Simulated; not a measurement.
The gadolinium ion Gd23+, configuration [Kr] 4d5. Method: scalar-relativistic Kohn-Sham, SCAN, spin-polarised, spherical densities, finite nucleus; open shells are filled with parallel spins first (spin-orbit coupling, left out, can overturn this in heavy ions); meta-GGA in the generalised Kohn-Sham scheme; Fermi nuclear charge, rms radius 5.1569 fm; computed with a radial shooting solver on a logarithmic mesh with Libxc functionals.

Local quantities along the radius. ELF = 1/(1 + alpha^2) is the electron localisation function; alpha = (tau - tau_W)/tau_unif compares the Pauli kinetic energy density with that of the uniform gas (summed over spins). tau is taken from the large components.

r (bohr),ELF,alpha
0.00116,0.999,0.02434
0.001511,0.999,0.02534
0.001952,0.999,0.02705
0.002541,0.999,0.02991
0.003283,0.999,0.03429
0.004274,0.998,0.04145
0.005566,0.997,0.05331
0.00719,0.995,0.07313
0.009362,0.988,0.1110
0.01209,0.967,0.1844
0.01575,0.893,0.3468
0.0205,0.675,0.6932
0.02649,0.403,1.217
0.03449,0.336,1.407
0.04455,0.507,0.9869
0.05801,0.715,0.6314
0.07554,0.722,0.6207
0.09758,0.484,1.033
0.1271,0.338,1.400
0.1641,0.581,0.8492
0.2137,0.762,0.5596
0.2783,0.544,0.9157
0.3595,0.211,1.935
0.4681,0.644,0.7434
0.6046,0.821,0.4662
0.7873,0.626,0.7734
1.025,0.125,2.650
1.324,0.003,17.93
1.724,0.000,310.2

On this mesh the ELF has minima near r = 0.034, 0.13, 0.36 bohr, which separate the shells, and maxima near 0.066 (0.75), 0.21 (0.76), 0.60 (0.82).

The calculation behind this needed 0.19 s (wall time) on one thread (processor not recorded).
